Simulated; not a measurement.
Values are calculated unless marked as measured or tabulated.
Correlation energies from several functionals, in hartree. Species: Sn2+ [Kr] 4d10 5s2; Ba [Xe] 6s2; Th4+ [Rn]; As [Ar] 3d10 4s2 4p3. Level of theory: non-relativistic Kohn-Sham, PBE, spin-polarised, spherical densities, point nucleus (a radial shooting solver on a logarithmic mesh with Libxc functionals). Every spin shell is full or empty, so the densities are truly spherical. Functionals are evaluated on that one density, not self-consistently.

[
 {"functional": "PW92", "Sn2+": "-4.6736", "Ba": "-5.3562", "Th4+": "-9.2452", "As": "-2.9270"},
 {"functional": "PZ", "Sn2+": "-4.6721", "Ba": "-5.3572", "Th4+": "-9.2568", "As": "-2.9214"},
 {"functional": "Chachiyo", "Sn2+": "-4.6130", "Ba": "-5.2879", "Th4+": "-9.1502", "As": "-2.8820"},
 {"functional": "PBEsol", "Sn2+": "-2.9392", "Ba": "-3.4026", "Th4+": "-6.0976", "As": "-1.7847"},
 {"functional": "LYP", "Sn2+": "-2.4754", "Ba": "-2.8321", "Th4+": "-4.7584", "As": "-1.5567"},
 {"functional": "P86", "Sn2+": "-2.9440", "Ba": "-3.4225", "Th4+": "-6.1309", "As": "-1.7725"},
 {"functional": "AM05", "Sn2+": "-4.3544", "Ba": "-4.9953", "Th4+": "-8.7299", "As": "-2.7020"},
 {"functional": "OP (B88)", "Sn2+": "-2.4048", "Ba": "-2.7457", "Th4+": "-4.6813", "As": "-1.4963"},
 {"functional": "TPSS", "Sn2+": "-2.5999", "Ba": "-3.0117", "Th4+": "-5.4523", "As": "-1.5608"}
]

Run times: 4 timed runs behind this took 0.21 to 0.32 s of wall time each, on one thread (processor not recorded).
